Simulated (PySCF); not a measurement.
MP2, SCS-MP2 and SOS-MP2 from spin components

System: C4H15NSi3 (SMILES N[SiH2][C@]1([SiH3])CC[SiH2]C1), singlet, geometry from GFN2-xTB. Level: MP2/cc-pVDZ run with PySCF. Sums are taken with unrounded values, so a last digit can differ.

The PySCF input:
```python
from pyscf import gto, scf, mp

mol = gto.Mole()
mol.atom = '''
    N     2.55866277   -1.10403945   -0.05229455
    Si    1.15175563   -0.77723189   -0.99375346
    C     0.09576344    0.48123035   -0.02199139
    Si    0.97478050    2.17505104    0.00933216
    C    -0.18060913    0.01173278    1.41185906
    C    -1.11122073   -1.20334654    1.38520114
    Si   -2.35151271   -0.79174026    0.00193492
    C    -1.28246139    0.61805557   -0.70057706
    H     2.44403959   -1.41189608    0.89951187
    H     3.30014705   -1.62853491   -0.48548801
    H     0.35184830   -1.96450091   -1.35313877
    H     1.66150044   -0.18938841   -2.23561960
    H     0.12107639    3.12137022    0.74318519
    H     2.26969339    2.09543522    0.68441510
    H     1.14577763    2.67412430   -1.35659824
    H     0.74959160   -0.20460651    1.94343829
    H    -0.68393817    0.81548047    1.96074505
    H    -1.56407652   -1.36517551    2.36267727
    H    -0.54329909   -2.10311243    1.14624250
    H    -3.64146641   -0.32142243    0.52194611
    H    -2.57388256   -1.90387651   -0.92677421
    H    -1.73767386    1.57945643   -0.44451275
    H    -1.18913850    0.60378603   -1.78610904
'''
mol.basis = 'cc-pvdz'
mol.verbose = 5
mol.build()

mf = scf.RHF(mol)
mf.kernel()

pt = mp.MP2(mf, frozen=20)
pt.kernel()
print('E(MP2) = %.10f' % pt.e_tot)
```

It gave an SCF energy of -1081.469323 Eh, a same-spin correlation energy of -0.238065 Eh and an opposite-spin one of -0.813597 Eh.

### Question
Work out the MP2, SCS-MP2 (6/5 and 1/3) and SOS-MP2 (1.3 and 0) correlation and total energies.

### Answer
MP2: -0.813597 + (-0.238065) = -1.051663 Eh, total -1082.520986 Eh, as the program printed. SCS-MP2: 1.2 × (-0.813597) + (-0.238065)/3 = -1.055672 Eh, total -1082.524995 Eh. SOS-MP2: 1.3 × (-0.813597) = -1.057677 Eh, total -1082.526999 Eh. Opposite spins carry 77 % of the MP2 correlation; same-spin pairs are already kept apart by exchange.
